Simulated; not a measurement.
Reactions of H5NSi (`N[SiH3]`).

Isolated molecules relaxed with PBE0-D4/def2-TZVP; ΔE leaves out vibrations. CCSD(T)/CBS is the MP2 limit (def2-TZVPP, def2-QZVPP) plus CCSD(T) − MP2 in def2-TZVPP, frozen cores. Small cases extrapolate CCSD(T) itself. No spin–orbit coupling; open shells (•) take unrestricted orbitals. For As, Br outer-core shells are correlated without core-valence functions, so the limit isn't a true one: a few kJ/mol of doubt a bond, and 10 to 20 or more in all where bonds break to atoms. Scalar relativity is left out up to krypton. One conformer a species, not always the lowest.

Order these by ΔE at CCSD(T)/CBS, lowest first. (Estimate.)
A. `N[SiH3]` → H• + `[NH][SiH3]`•
B. `N[SiH3]` + `[CH3]`• → `[NH][SiH3]`• + CH₄
C. `N[SiH3]` + `OC1=CC1` → `[SiH3]OC1=CC1` + NH₃
D. `N[SiH3]` + `C[O][AlH][SH]` → `C[O][AlH][S][SiH3]` + NH₃
E. `N[SiH3]` + `FBBr` → `FB([SiH3])Br` + NH₃
F. `N[SiH3]` + `[SiH3]C[AsH2]` → `[SiH3]C[AsH][SiH3]` + NH₃
G. `N[SiH3]` + H• → `N[SiH2]`• + H₂
H. `N[SiH3]` + H–F → `F[SiH3]` + NH₃

H (-0.89 eV), G (-0.60 eV), C (-0.44 eV), D (-0.21 eV), F (+0.14 eV), B (+0.26 eV), E (+0.61 eV), A (+5.15 eV).

Largest T1 diagnostic: 0.015, for `N[SiH2]`•.

Extrapolated directly: `N[SiH3]` + H–F → `F[SiH3]` + NH₃.

Wall times of runs on species here (2 to 13 atoms): PBE0-D4/def2-TZVPP single point (17 runs), 0.05 to 7 s each; PBE0-D4/def2-TZVP vibrational analysis (14 runs), 0.15 s to 3.5 min each. They ran on 2 to 4 threads of various AMD EPYC, Arm Neoverse and Intel Xeon processors (where recorded). Some hosts were shared with other jobs. The program was a development build.
